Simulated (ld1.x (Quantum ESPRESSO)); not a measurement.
# Logarithmic derivatives: Ho (Z = 67), ultrasoft

ld1.x (Quantum ESPRESSO) 7.5 input, shortened:

```
&input
   title='Ho', zed=67., rel=2, dft='PW91', iswitch=3,
   config='[Xe] 4f10 5d1 6s2 6p0', rel_dist='average'
 /
 &inputp
   pseudotype=3, tm=.true., lloc=-1, rcloc=2.20,
   nlcc=.true., new_core_ps=.true., rcore=1.35,
   which_augfun='PSQ', rmatch_augfun=0.90
 /
8
5S  1  0   2.00   0.00  1.60  1.70  0.0
6S  2  0   2.00   0.00  1.60  1.70  0.0
5P  2  1   6.00   0.00  2.60  2.85  0.0
6P  3  1   0.00   0.00  2.60  2.85  0.0
5D  3  2   1.00   0.00  2.95  4.66  0.0
5D  3  2   0.00   4.75  2.95  4.66  0.0
4F  4  3  10.00   0.00  1.10  1.50  0.0
4F  4  3   0.00   3.20  1.10  1.50  0.0
 &test
   configts(1)='4f10 5s2 5p6 5d1 6s2 6p0'
 /
```

Open shells are filled in proportion to 2j + 1 (rel_dist='average').

The phase is arctan(r·u′/u) with u = r·R(r), unwrapped; energies in Ry, scanned from -6 to 5 Ry. A pole is an energy at which the radial function vanishes at the test radius. The pseudo phase is shifted by a multiple of π to meet the all-electron one at the reference energy, and phase errors are pseudo minus all-electron; the curves can meet again beyond the range given. Levels narrower than the energy grid can be missing from the lists of poles.

**Question.** For each channel, where are the poles, and over which energies does the pseudopotential scatter like the atom?

**Answer.**

```tsv
channel	radius (bohr)	reference energy (Ry)	poles, all-electron	poles, pseudo	unbroken range about the reference energy with phases within 0.05 rad	phase error 1 Ry above the reference energy (rad)
s	5.02	-0.32	-0.10, 1.94	-0.10, 1.93, 4.92	below 3.1	-0.003
p1/2	5.02	-0.11	0.31, 2.48	0.28, 1.89	-0.6 to 0.5	-0.464
p3/2	5.02	-0.09	0.41, 2.66	0.39, 2.19	-1.1 to 0.8	-0.083
d3/2	5.02	-0.18	-0.11, 1.32, 3.81	-0.10, 2.65, 3.95	-0.2 to 0.0	+1.949
d5/2	5.02	-0.16	-0.08, 1.35, 3.85	-0.07, 2.27, 3.89	-0.2 to 0.0	+1.689
f5/2	5.02	-0.73	1.15, 2.99	1.16, 2.99	below 1.9	+0.002
f7/2	5.02	-0.66	1.16, 3.00	1.16, 3.00	below 1.9	+0.003
```

The ghost test of this file was not conclusive. Its overlap operator is not positive definite in a basis up to 400 Ry (lowest eigenvalue p1/2 -2.72, p3/2 -1.08), so the file is unfit for use: the generalised eigenproblem breaks down once the basis is large enough, and its test numbers describe a broken file.

Phases in the d3/2 channel:

```
E (Ry)  all-electron  pseudo
 -6.00         1.489   1.489
 -5.74         1.487   1.488
 -5.48         1.486   1.486
 -5.22         1.483   1.484
 -4.96         1.481   1.481
 -4.70         1.479   1.479
 -4.44         1.476   1.476
 -4.18         1.473   1.473
 -3.92         1.470   1.470
 -3.66         1.466   1.467
 -3.40         1.462   1.463
 -3.14         1.458   1.458
 -2.88         1.453   1.453
 -2.62         1.447   1.448
 -2.36         1.440   1.441
 -2.10         1.432   1.434
 -1.84         1.422   1.425
 -1.58         1.410   1.413
 -1.32         1.394   1.399
 -1.06         1.372   1.380
 -0.80         1.338   1.351
 -0.54         1.271   1.294
 -0.28         0.906   0.974
 -0.02        -1.744  -1.690
  0.24        -2.048  -1.839
  0.50        -3.263  -1.991
  0.76        -4.392  -2.348
  1.02        -4.608  -3.436
  1.28        -4.702  -4.222
  1.54        -4.769  -4.461
  1.80        -4.840  -4.566
  2.06        -4.963  -4.627
  2.32        -5.418  -4.669
  2.58        -7.253  -4.703
  2.84        -7.639  -4.739
  3.10        -7.745  -4.792
  3.36        -7.798  -5.073
  3.62        -7.833  -7.738
  3.88        -7.862  -7.840
  4.14        -7.889  -7.882
  4.40        -7.919  -7.917
  4.66        -7.960  -7.959
  4.92        -8.030  -8.029
```

The run behind this took 4.2 s on one thread (processor not recorded).
